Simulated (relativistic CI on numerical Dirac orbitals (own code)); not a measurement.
Bh⁷⁺: sensitivity of the levels to the model

Base calculation: Dirac-Coulomb-Breit CI, KLI orbitals optimised for each configuration, a model potential for QED, unscaled Slater integrals.

Configurations in the expansion (outside the closed core [Xe] 4f14 5d10): 5f14 6s2 6p6, 5f14 6s2 6p5 6d, 5f13 6s2 6p6 6d, 5f13 6s2 6p6 7s, 5f14 6s2 6p5 6f, 5f13 6s2 6p6 5g, 5f14 6s2 6p5 7s, 5f14 6s 6p6 6d, 5f13 6s2 6p6 7p, 5f14 6s2 6p5 7p. Double excitations out of closed p, d and f shells are left out; levels of such configurations are missing from the list, as are those of other unlisted configurations, and high levels can miss mixing partners.

Variants: (1) Breit term removed. Shifts of the energy above 5f14 6s2 6p6 1S_0, in cm⁻¹, for the lowest level and the first level of each name with at least 55 % of one term (blank where a level changes its place among those of its configuration and J or its character, or is not in the variant):

| Level | Base | Δ(1) |
| --- | --- | --- |
| 5f14 6s2 6p6 1S_0 | 0 | 0 |
| 5f14 6s2 6p5 6d 3P°_0 | 292453 | +411 |
| 5f14 6s2 6p5 6d 3P°_1 | 300718 | +407 |
| 5f13 6s2 6p6 6d 3P°_2 | 303963 | -1671 |
| 5f13 6s2 6p6 6d 3H°_6 | 334783 | -1780 |
| 5f13 6s2 6p6 6d 3G°_5 | 345845 | -1799 |
| 5f13 6s2 6p6 6d 3G°_3 | 357894 | -1260 |
| 5f13 6s2 6p6 6d 3P°_0 | 359660 | -816 |
| 5f13 6s2 6p6 6d 3D°_1 | 367430 | -848 |
| 5f14 6s2 6p5 7s 3P°_2 | 389639 | +345 |
| 5f13 6s2 6p6 7s 3F°_4 | 401609 | -2339 |
| 5f13 6s2 6p6 7s 3F°_2 | 433711 | -1346 |
| 5f13 6s2 6p6 7p 3D_3 | 486154 | -2801 |
| 5f13 6s2 6p6 7p 3G_3 | 518770 | -1801 |
| 5f14 6s2 6p5 7p 3D_3 | 530894 | +504 |
| 5f14 6s2 6p5 7p 1P_1 | 531574 | +607 |
| 5f14 6s2 6p5 7p 3P_2 | 537240 | +571 |
| 5f13 6s2 6p6 7p 3G_5 | 544777 | -2106 |
| 5f13 6s2 6p6 7p 1D_2 | 545562 | -2073 |
| 5f14 6s2 6p5 7p 1S_0 | 547824 | +622 |
| 5f13 6s2 6p6 7p 3F_4 | 549114 | -2116 |
| 5f14 6s2 6p5 6d 3F°_2 | 562482 | +3769 |

At this charge configurations can still be misplaced by up to about 7 % of their energy. Levels and lines within the n = 5 or 6 shells can be off by up to 10 % or somewhat more, and those that change n by about 2 %, since core polarisation is missing. Levels that differ in their count of f electrons can be misplaced by several ten thousand cm⁻¹, since the correlation energy of f electrons is missing or only estimated; rates across such gaps can be off by orders of magnitude.

Ionisation energy from the two ground configurations alone: base 129.614 eV; Breit term removed 129.396 eV. The NIST ASD value (theoretical) is 134 eV. The gap of more than 2 % comes from missing correlation, or from a tabulated value that is itself an estimate.

LS names give the leading component of a level, which can be under half, so a name can repeat, a term be missing and a line seem to break the LS rules.

Of two timed runs behind this, the shorter took 2 s of wall time and the longer 2.2 s, on one thread of Intel Xeon Platinum 8375C (Ice Lake). The hosts were shared with other jobs.
